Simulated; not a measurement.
Reactions of C₂H₄OSi (`O[SiH]1C=C1`).

Gas-phase electronic energies from the program, PBE0-D4/def2-TZVP geometries. CCSD(T)/CBS adds triple-zeta CCSD(T) − MP2 to the extrapolated MP2 energy (def2 sets, frozen cores). This one scheme is used for every species. def2 core potentials past Kr. For Ge, W outer-core shells are correlated without core-valence functions, which leaves a few kJ/mol of doubt a bond. Scalar relativity is left out up to krypton. Each species was taken in one conformer, which may not be the lowest.

| reaction | MP2/CBS(def2) (eV) |
| --- | --- |
| `O[SiH]1C=C1` + `[O]=[W]([OH])([F])([F])[Cl]` → `Cl[SiH]1C=C1` + `[O]=[W]([OH])([OH])([F])[F]` | 0.22 |
| `O[SiH]1C=C1` + `O=CCS` → `S[SiH]1C=C1` + `O=CCO` | 0.75 |
| `O[SiH]1C=C1` + `C[SiH2][GeH2][CH3]` → `C[SiH]1C=C1` + `C[SiH2][GeH2][OH]` | 0.77 |
| `O[SiH]1C=C1` + `CC(F)C=N` → `C1=C[SiH2]1` + `CC(F)C(=N)O` | 1.30 |
| `O[SiH]1C=C1` + `OCO[SiH2]O` → `O[SiH2]O[SiH]1C=C1` + `OCO` | -0.13 |

Task: Give the CCSD(T)/CBS values in the same order. (An estimate is asked.)

Result: the program gave: 0.15, 0.69, 0.75, 1.26, -0.14 eV.

Largest T1 diagnostic: 0.021, for `[O]=[W]([OH])([OH])([F])[F]`.

Wall-clock times of runs on species here: PBE0-D4/def2-TZVP vibrational analysis (10 runs), 27 s to 5.6 min each. They ran on 2 to 4 threads of various Arm Neoverse and Intel Xeon processors (where recorded). Some shared hosts; development build.
